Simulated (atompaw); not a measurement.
Pseudopotential generation for Hf: PAW (atompaw), PBE, scalar-relativistic.

| Quantity | Value |
| --- | --- |
| Element | Hf (Z = 72) |
| Generator | atompaw 4.2.0.5 |
| Type | PAW |
| Functional | PBE |
| Relativity | scalar-relativistic |
| Frozen core | [Kr] 4d10 4f14 |
| Valence charge | 12 |
| Reference configuration | 5s2 5p6 5d2 6s1.5 6p0 (charge +0.5) |
| Partial waves | 5s (bound): rc 1.90 bohr; 6s (bound): rc 2.00 bohr; 5p (bound): rc 2.25 bohr; 6p (bound, empty): rc 2.35 bohr; 5d (bound): rc 2.35 bohr; 5d channel at 0.7 Ry: rc 2.35 bohr |
| Local potential | troulliermartins scheme with l = 3 at 0 Ry, radius 1.85 bohr |
| Core correction | smooth core density matched at 2.10 bohr |
| Augmentation charge | besselshape compensation charge, radius 2.30 bohr; PAW radius 2.35 bohr; waves and projectors: custom polynom2 7 10 vanderbiltortho |

All-electron outer shells of the reference configuration (PBE, scalar-relativistic, ld1.x):

```tsv
shell	level (eV)	outermost node (bohr)	outermost maximum (bohr)
5s	-70.31	0.55	1.01
5p	-38.88	0.60	1.16
4f	-20.13	–	0.45
6s	-7.95	1.36	2.85
5d	-5.81	0.67	1.69
6p	-3.77	1.65	3.80
```

Question: Does the generator finish with these settings?

Answer: Yes, a potential is produced.

Question: Estimate the cutoffs (Ry, on a coarse ladder) from which the occupation-weighted sum of valence levels, in a spherical-Bessel basis at the reference potential, stays within 10 and 1 mRy of its value at 400 Ry.

Answer: 21 Ry and 35 Ry.

Question: Does the potential have ghost states?

Answer: Ghost states, extra bound levels that the all-electron valence spectrum of the same l lacks: s at -321.8 eV, d at -126.7 eV, p at -13.2 eV. A true bound ghost makes a file unfit for plane-wave use. The logarithmic derivative shows an extra or strongly shifted pseudo pole above the reference energy (p near 1.54 Ry).

Question: Is the overlap operator S = 1 + Σ q|β⟩⟨β| positive definite (Bessel basis up to 400 Ry)?

Answer: Yes: its lowest eigenvalue is 0.31 (s channel).

Timing: the atompaw run behind this took 21 s of wall time on one thread (processor not recorded).
